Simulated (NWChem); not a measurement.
System: C$_{2}$H$_{8}$BFO; SMILES of its parts CB(C)F.O

Input file for NWChem:

```
start job
memory heap 200 mb stack 900 mb global 1100 mb
geometry units angstroms noautosym nocenter noautoz
  B      0.006949     0.227766     0.128917
  F     -0.007437    -0.224401     1.441789
  C      1.407429     0.807164    -0.356691
  H      2.265423     0.184687    -0.047819
  H      1.560992     1.795424     0.108715
  H      1.460037     0.953370    -1.446756
  C     -1.355879     0.889613    -0.358531
  H     -2.249905     0.319364    -0.050976
  H     -1.398178     1.038951    -1.448624
  H     -1.450935     1.885174     0.106937
  O     -0.040603    -1.381931    -0.686762
  H     -0.824131    -1.818420    -0.322732
  H      0.712822    -1.865637    -0.318788
end
basis spherical
  B library pcsseg-1
  F library pcsseg-1
  C library pcsseg-1
  H library pcsseg-1
  O library pcsseg-1
end
dft
  xc pbe0
  iterations 150
end
property
  shielding 8 1 2 3 4 5 6 11 12
end
task dft property
```

Structure relaxed at the PBE0/def2-SVP level. No frequency run checked for a minimum.

GIAO values for the isolated, static molecule; σ is the absolute isotropic shielding, δ = σ(reference) − σ with the isolated reference molecule computed at the same levels (11B: boron trifluoride, 13C: tetramethylsilane, 19F: trichlorofluoromethane, 1H: tetramethylsilane, 17O: water).

Atoms are numbered as in the input.

**Question.** Predict the main results of this run. (PBE0/pcSseg-1, GIAO.) Quantities: δ B1 (ppm); δ F2 (ppm); δ C3 (ppm); δ H4 (rotor mean) (ppm); δ O11 (ppm); δ H12 (ppm).

**Answer.** 
- δ B1 (ppm) = 11.8
- δ F2 (ppm) = -129.0
- δ C3 (ppm) = 4.8
- δ H4 (rotor mean) (ppm) = -0.03
- δ O11 (ppm) = 85.7
- δ H12 (ppm) = 2.43
